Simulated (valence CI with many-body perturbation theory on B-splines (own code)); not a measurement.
Values are calculated unless marked as measured or tabulated.
## A CI+MBPT run for Db⁵⁴⁺

Method: valence CI with perturbative core correlation (CI+MBPT): five valence electrons over a frozen Dirac-Fock core [Kr] 4d10, a basis of 7 s, 7 p, 7 d, 7 f, 4 g, 2 h functions for each j, with the one-electron correlation potential Σ1 (screened to all orders), the two-electron term Σ2, the three-electron term Σ3, Breit, model QED; selected single and double excitations, second order for the rest, scaled by the run's own slope (own B-spline code, finite nucleus).

Command, and the settings that its task file holds:

```sh
python run_cv.py task.json out
```

```
atom Db  Z=105  mass_number=268  rms_radius_fm=5.9599
core [Kr] 4d10
valence 4f5
avg = 1
basis = M
beyond = 1
breit = 1
cap = 32000
capref = 2200
cscale = 1
de = 0.0
dress = 0
eps = 2e-08
extrap = 1
h = 0.27
hh = 1
l2 = 3
lcore = 6
maxit = 60
n2 = 5
natural = 1
nlev = 190
nno = [4, 4, 4, 5, 3, 2]
nroot = 40
nsp = [3, 3, 3, 2, 1, 0]
pt2 = 1
qed = 1
rpa = 1
s1 = 1
s2 = 1
s3 = 1
screen = 1
tol = 2e-05
whole = 1
```

It took 5.9 min on 1 thread of Intel(R) Xeon(R) Processor @ 2.30GHz (shared host).

Log. The first blocks belong to the next ion, which gives the ionisation energy. Fields: 2J, parity (1 odd), roots, reference size, generating configurations, candidates as configurations/state functions, variational space P, stored matrix elements, Davidson steps; e2 is the range of second-order energies in hartree. The first line gives the box (bohr), its intervals, the orbitals and the steps of their self-consistent field. Window is the range of levels sought, series limit the energy at which the first omitted orbital would enter, core excitation an estimate of the first excitation out of the core, left out the lowest levels not solved, and shifts from estimates the range by which levels moved from their first estimate, all in cm⁻¹.

```
rmax 2.7 intervals 56 orbitals 61 references ['4f5', '4f4 5s', '4f4 5p', '4f4 5d', '4f3 5s2'] scf 4 t 1.2
2J=8 par=0 roots 2 ref 59 generators 4 cand 2812/33428 P 339/3180 nnz 3.2e+06 it 5
2J=8 par=0 roots 2 ref 59 generators 6 cand 4286/60819 P 1324/14735 nnz 5.4e+07 it 6
   second order: generators 7 cand 4171/64907 e2 -0.00010 -0.00002
2J=4 par=0 roots 2 ref 52 generators 3 cand 2812/26579 P 406/3198 nnz 3.3e+06 it 5
2J=4 par=0 roots 2 ref 52 generators 6 cand 4219/48038 P 1372/12859 nnz 4.1e+07 it 6
   second order: generators 7 cand 4123/50553 e2 -0.00007 -0.00002
2J=0 par=0 roots 2 ref 14 generators 3 cand 2764/6303 P 1350/3199 nnz 2.1e+06 it 4
2J=0 par=0 roots 2 ref 14 generators 4 cand 1424/3118 P 2169/5016 nnz 4.9e+06 it 4
   second order: generators 7 cand 4116/12991 e2 -0.00002 -0.00001
reference levels 1994, estimated 198, window 1240877 1/cm; series limit 15172964, core excitation 3108967
2J=5 par=1 roots 27 ref 114 generators 6 cand 3652/94145 P 197/6398 nnz 1e+07 it 10
2J=5 par=1 roots 27 ref 114 generators 6 cand 3559/90341 P 850/25242 nnz 1.3e+08 it 8
   second order: generators 7 cand 4706/198791 e2 -0.00306 -0.00156
2J=7 par=1 roots 30 ref 125 generators 5 cand 3650/108044 P 162/6382 nnz 1.1e+07 it 7
2J=7 par=1 roots 30 ref 125 generators 5 cand 3579/104219 P 621/24242 nnz 1.3e+08 it 8
   second order: generators 7 cand 6661/393898 e2 -0.00402 -0.00250
2J=3 par=1 roots 21 ref 88 generators 5 cand 3637/69375 P 253/6386 nnz 9.3e+06 it 10
2J=3 par=1 roots 21 ref 88 generators 5 cand 3502/65562 P 1194/26524 nnz 1.4e+08 it 8
   second order: generators 5 cand 2561/45424 e2 -0.00153 -0.00102
2J=1 par=1 roots 10 ref 47 generators 4 cand 3549/35833 P 446/6395 nnz 9.4e+06 it 5
2J=1 par=1 roots 10 ref 47 generators 4 cand 3278/31974 P 2390/26495 nnz 1.3e+08 it 5
   second order: generators 4 cand 1334/11874 e2 -0.00012 -0.00008
2J=15 par=1 roots 16 ref 59 generators 5 cand 3467/71521 P 188/6394 nnz 1.1e+07 it 5
2J=15 par=1 roots 16 ref 59 generators 5 cand 3379/67658 P 930/24663 nnz 1.3e+08 it 8
   second order: generators 5 cand 2637/49389 e2 -0.00213 -0.00141
2J=9 par=1 roots 29 ref 121 generators 5 cand 3672/110643 P 157/6392 nnz 1.1e+07 it 8
2J=9 par=1 roots 29 ref 121 generators 5 cand 3598/106784 P 580/23843 nnz 1.2e+08 it 7
   second order: generators 5 cand 3175/89333 e2 -0.00415 -0.00268
2J=11 par=1 roots 26 ref 106 generators 5 cand 3650/103471 P 149/6394 nnz 1.1e+07 it 7
...
2J=19 par=1 roots 5 ref 20 generators 3 cand 2835/32367 P 1665/24405 nnz 1.3e+08 it 6
   second order: generators 3 cand 1445/14328 e2 -0.00023 -0.00013
2J=21 par=1 roots 3 ref 9 generators 3 cand 2516/22544 P 435/6398 nnz 1e+07 it 4
2J=21 par=1 roots 3 ref 9 generators 3 cand 2245/18643 P 1955/21211 nnz 1e+08 it 5
   second order: generators 3 cand 725/3830 e2 -0.00002 -0.00002
2J=23 par=1 roots 1 ref 3 generators 1 cand 1784/12184 P 724/6370 nnz 1.2e+07 it 4
2J=23 par=1 roots 1 ref 3 generators 1 cand 1273/8313 P 1311/10557 nnz 2.9e+07 it 4
   second order: generators 1 cand 686/4126 e2 -0.00003 -0.00003
left out: unestimated 4648991, estimated 1383234, shifts from estimates -348 to 513
operators 5.3
```

The Davidson iterations converged.

No measured spectrum was set against this ion. As an estimate, large intervals hold to a few tenths of a per cent, small ones and those within an open d or f shell to about a per cent. Among the levels kept, up to 920 cm⁻¹ of a level comes from second order outside the variational space, and about a tenth of that is noise between levels of different J, which matters for small intervals. Only levels of the ground parity were solved; by the run's estimate the other parity begins above the list, which can be wrong where configurations are misplaced. The start configuration was taken from a lighter ion of the sequence.

```
Valence energy                            : -614.4484 hartree
Ionisation energy                         : 3155.3 eV
Reference configurations for the orbitals : 4f5, 4f4 5s, 4f4 5p, 4f4 5d, 4f3 5s2
Radial orbitals                           : 61
Box radius                                : 2.715 bohr
Largest variational space                 : 26524
Lowest levels                             : (4f5/2^5) J=5/2 0, (4f5/2^4 4f7/2) J=7/2 [a] 203540, (4f5/2^4 4f7/2) J=5/2 [a] 216550, (4f5/2^4 4f7/2) J=3/2 [a] 224610, (4f5/2^4 4f7/2) J=1/2 243110, (4f5/2^4 4f7/2) J=15/2 249460, (4f5/2^4 4f7/2) J=9/2 [a] 258620, (4f5/2^4 4f7/2) J=11/2 [a] 271550, (4f5/2^4 4f7/2) J=13/2 277600, (4f5/2^4 4f7/2) J=7/2 [b] 294090, (4f5/2^4 4f7/2) J=9/2 [b] 318500, (4f5/2^4 4f7/2) J=5/2 [b] 336340, (4f5/2^4 4f7/2) J=11/2 [b] 348540, (4f5/2^4 4f7/2) J=3/2 [b] 357790 cm⁻¹
```

Levels are named by their leading jj configuration (3d3/2^4 stands for four electrons in 3d with j = 3/2), which in mixed levels can hold well under half, so a name can repeat and another be missing. Letters in brackets count levels of one name in rising energy.
